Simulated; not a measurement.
A geometry optimisation of C2H5BGa+ with PBE0-D3(BJ)/def2-SVP

The starting geometry of this gas-phase singlet was optimised with GFN2-xTB.

```yaml
atoms:
  - { symbol: C, position_ang: [-0.0911, 0.2512, -0.0355] }
  - { symbol: C, position_ang: [-0.8531, -0.5786, -0.9356] }
  - { symbol: B, position_ang: [-0.9393, -1.4664, -2.0265] }
  - { symbol: Ga, position_ang: [-3.2151, -0.1424, -0.0822] }
  - { symbol: H, position_ang: [0.5779, 0.9047, -0.6055] }
  - { symbol: H, position_ang: [0.5849, -0.3989, 0.5325] }
  - { symbol: H, position_ang: [-0.6890, 0.8542, 0.6700] }
  - { symbol: H, position_ang: [-0.9791, -2.6257, -1.9084] }
  - { symbol: H, position_ang: [-1.1427, -1.0354, -3.0932] }
```

Predict what it relaxes into with PBE0-D3(BJ)/def2-SVP.

It rearranges, giving a structure given below by its coordinates. Contacts that open: B3–H9 (1.17 → 2.04 Å). Contacts that close: C2–H9 (2.22 → 1.11 Å).

The energy falls by 1.22 eV over 40 steps:

```
step  E − E(last) (eV)
   1             1.216
   5             1.105
  10             1.060
  14             1.057
  18             1.056
  23             0.977
  27             0.265
  31             0.083
  36             0.000
  40             0.000
```

Final geometry (Å):

```xyz
9

C    -0.1094    0.1629   -0.2017
C    -0.8498   -0.5256   -1.3266
B    -0.9136   -1.8655   -1.7482
Ga   -2.9731   -0.2519   -0.1414
H     0.7261    0.7518   -0.6101
H     0.2947   -0.5468    0.5318
H    -0.7364    0.8973    0.3491
H    -1.0498   -2.9757   -2.1481
H    -1.1353    0.1162   -2.1889
```

Frequencies at the end are all real (lowest 129 cm⁻¹). Run with an electronic-structure code, 86 s on 2 threads of Arm Neoverse V1, with other jobs on the host.
